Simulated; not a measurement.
H6NSi2 (SMILES [SiH2]N[SiH3]), doublet, geometry from GFN2-xTB; SVWN5/3-21G run with an electronic-structure code.

This input is right and runs as meant.

The program was given this input:
Input:
```yaml
crystal:
  periodic: [false, false, false]
  atoms:
    - {symbol: Si, position_ang: [1.53770198, -0.33145031, -0.39598930]}
    - {symbol: N, position_ang: [0.16585861, 0.52325385, 0.24034041]}
    - {symbol: Si, position_ang: [-1.50779748, 0.09043128, 0.19652068]}
    - {symbol: H, position_ang: [1.22171949, -1.75178345, -0.39037341]}
    - {symbol: H, position_ang: [2.69248757, 0.05722865, 0.40981892]}
    - {symbol: H, position_ang: [0.35719161, 1.47792775, 0.49780482]}
    - {symbol: H, position_ang: [-1.63303918, -1.25380140, 0.76017233]}
    - {symbol: H, position_ang: [-2.02039665, 0.09245924, -1.17871708]}
    - {symbol: H, position_ang: [-2.19763622, 1.08945876, 1.01147203]}
basis:
  gaussian:
    orbitals: 3-21G.json
hamiltonian:
  xc: {name: SVWN5}
magnetization: {spin_polarized: true, initial_magnetization: 1}
```
The basis file holds 3-21G in the JSON format of the Basis Set Exchange.

It converges to -631.11140 Eh.

Edit:
Input:
```diff
   atoms:
-    - {symbol: Si, position_ang: [1.53770198, -0.33145031, -0.39598930]}
-    - {symbol: N, position_ang: [0.16585861, 0.52325385, 0.24034041]}
-    - {symbol: Si, position_ang: [-1.50779748, 0.09043128, 0.19652068]}
-    - {symbol: H, position_ang: [1.22171949, -1.75178345, -0.39037341]}
-    - {symbol: H, position_ang: [2.69248757, 0.05722865, 0.40981892]}
-    - {symbol: H, position_ang: [0.35719161, 1.47792775, 0.49780482]}
-    - {symbol: H, position_ang: [-1.63303918, -1.25380140, 0.76017233]}
-    - {symbol: H, position_ang: [-2.02039665, 0.09245924, -1.17871708]}
-    - {symbol: H, position_ang: [-2.19763622, 1.08945876, 1.01147203]}
+    - {symbol: Si, position_ang: [2.90583560, -0.62635031, -0.74831133]}
+    - {symbol: N, position_ang: [0.31342735, 0.98880647, 0.45417755]}
+    - {symbol: Si, position_ang: [-2.84932429, 0.17089035, 0.37137026]}
+    - {symbol: H, position_ang: [2.30871524, -3.31039095, -0.73769883]}
+    - {symbol: H, position_ang: [5.08806410, 0.10814647, 0.77444552]}
+    - {symbol: H, position_ang: [0.67499432, 2.79287868, 0.94071477]}
+    - {symbol: H, position_ang: [-3.08599680, -2.36934126, 1.43651751]}
+    - {symbol: H, position_ang: [-3.81799633, 0.17472264, -2.22745246]}
+    - {symbol: H, position_ang: [-4.15293058, 2.05877868, 1.91140512]}
 basis:
```

What does the program do after this edit?

Coordinates in bohr were typed under position_ang. The run ends without an error, but with the wrong result: -630.26382 Eh against -631.11140 Eh for the correct input (531.9 kcal/mol). Signs: <S^2> 2.41 in place of 0.75.

Edit:
```diff
 crystal:
-  periodic: [false, false, false]
   atoms:
```

What happens when this is run?

periodic was left out. The program stops before any SCF cycle: `Error: YAML parse error: error: line 2 column 3: crystal: missing field 'lattice' (a structure is typed as 'lattice' and 'atoms', a molecule's as 'atoms' in Å alone, or read from a run's directory, 'checkpoint')`.

Edit:
```diff
   xc: {name: SVWN5}
-magnetization: {spin_polarized: true, initial_magnetization: 1}
+magnetization: {spin_polarized: true, initial_magnetization: 3}
```

What does the program do after this edit?

3 unpaired electrons were typed, another state of the same parity. The run ends without an error, but with the wrong result: -630.89023 Eh against -631.11140 Eh for the correct input (138.8 kcal/mol). Signs: <S^2> 3.75 in place of 0.75.

Edit:
```diff
 magnetization: {spin_polarized: true, initial_magnetization: 1}
+scf:
+  occupations: {method: fixed}
```

Predict the outcome of the edited job.

A plane-wave key was typed in a Gaussian-basis run. The program stops before any SCF cycle: `Error: invalid value for 'basis.gaussian': such a run doesn't read scf.occupations; remove what it names`.
